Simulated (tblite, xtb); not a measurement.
C4H10N, doublet, at a GFN2-xTB geometry. Base run: GFN1-xTB (xtb).

Geometry (Å):
```xyz
15

C      0.1902     1.2102    -0.9030
C      0.0324     0.0421     0.0815
C      0.5255    -1.2642    -0.6154
C     -1.4463    -0.1640     0.4549
N      0.7739     0.1569     1.2625
H     -0.4018     1.0401    -1.7992
H     -0.1457     2.1342    -0.4354
H      1.2330     1.3292    -1.1936
H      0.4315    -2.0998     0.0712
H     -0.0801    -1.4439    -1.4995
H      1.5683    -1.1596    -0.9039
H     -1.5280    -0.9585     1.1902
H     -1.8420     0.7497     0.8909
H     -2.0291    -0.4209    -0.4256
H      1.5664     0.7863     1.1598
```
Charge 0, spin multiplicity 2.
All else is at xtb's defaults.
Base energy -16.98677 Eh.

Programs used: tblite, xtb; a row that names a program was run with it.

Variants of this job, named by their change:

```
change                                                         ΔE vs base (kcal/mol)  dipole (D)  SCF cycles
-------------------------------------------------------------  ---------------------  ----------  ----------
base                                                                           0.000        2.39           8
program = tblite; method = gfn1; option = --grad                               0.000           -           -
program = tblite; method = gfn1; option = (--efield, 0,0,0.1)                   1.03           -           -
acc = 30                                                                       0.000        2.39           7
program = tblite; method = gfn1; option = --spin-polarized                     -6.67           -           -
gbsa = chcl3                                                                   -5.55        2.69           9
etemp = 3000                                                                   -0.86        2.39           9
etemp = 10000                                                                 -21.24        2.59           9
file = coord                                                                   0.000        2.39           8
etemp = 1000                                                                  -0.002        2.39           8
```

ALPB and GBSA are two models with their own fitted parameters for each solvent, which aren't always the measured dielectric constant.
